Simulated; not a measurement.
Species: F4+. Configuration: [He] 2s2 2p1.

All-electron calculation, Dirac Kohn-Sham, PBE, spin-unpolarised, spherical densities, point nucleus; open shells are shared between the two j in proportion to 2j + 1. Program: a radial shooting solver on a logarithmic mesh with Libxc functionals.

Energy parts (eV):
total: -2509.969
kinetic: 2511.699
electron-nucleus: -5495.288
Hartree: 680.747
exchange-correlation: -207.127

Orbitals (lengths in bohr, moments of r in powers of bohr):
orbital,occ.,eigenvalue (eV),<r^2>,small-component weight
1s1/2,2,-777.1541,0.04165,9.93e-04
2s1/2,2,-116.7024,0.8281,1.60e-04
2p1/2,0.333333,-99.3609,0.7308,1.47e-04
2p3/2,0.666667,-99.2441,0.7325,1.47e-04
3s1/2,0,-38.9868,5.485,5.01e-05

The highest occupied level is 2p3/2 at -99.244 eV. The density falls to 0.001 e/bohr^3 at r = 2.07 bohr. Summed over all electrons, <r^2> = 2.472 bohr^2, which gives a Langevin (diamagnetic) susceptibility term of -1.96 x 10^-6 cm^3/mol.

Cost: the calculation behind this took 0.04 s of wall time on one thread (processor not recorded).
